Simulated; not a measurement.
Results of a calculation; reference values are marked as such.
At XVIII, 68 electrons, occupied as [Xe] 4f14.

Level of theory: scalar-relativistic Kohn-Sham, SCAN, spin-polarised, spherical densities, finite nucleus; meta-GGA in the generalised Kohn-Sham scheme; Fermi nuclear charge, rms radius 5.5391 fm (a radial shooting solver on a logarithmic mesh with Libxc functionals).

Energy parts (hartree):
part                       energy
total                 -22767.7995
kinetic                26008.4840
electron-nucleus      -56140.2570
Hartree                 7763.1836
exchange-correlation    -399.2101

Orbitals (lengths in bohr, moments of r in powers of bohr):
| orbital | occ. | eigenvalue (hartree) | <1/r> | <r^4> |
|---|---|---|---|---|
| 1s | 2 | -3540.107 | 107.2 | 2.957e-07 |
| 2s | 2 | -653.9061 | 25.24 | 0.00004193 |
| 2p | 6 | -558.1621 | 21.86 | 0.00003570 |
| 3s | 2 | -169.9109 | 9.356 | 0.001489 |
| 3p | 6 | -142.6043 | 8.383 | 0.001693 |
| 3d | 10 | -115.9621 | 7.835 | 0.001303 |
| 4s | 2 | -50.04635 | 4.050 | 0.03131 |
| 4p | 6 | -41.03611 | 3.630 | 0.04201 |
| 4d | 10 | -30.96013 | 3.278 | 0.05423 |
| 4f | 14 | -19.97360 | 2.924 | 0.07021 |
| 5s | 2 | -18.96951 | 1.835 | 0.5420 |
| 5p | 6 | -16.09449 | 1.643 | 0.7806 |

The highest occupied level is 5p at -437.95 eV. The density falls to 0.001 e/bohr^3 at r = 1.83 bohr.

Timing: the run behind this took 0.29 s of wall time on one thread (processor not recorded).
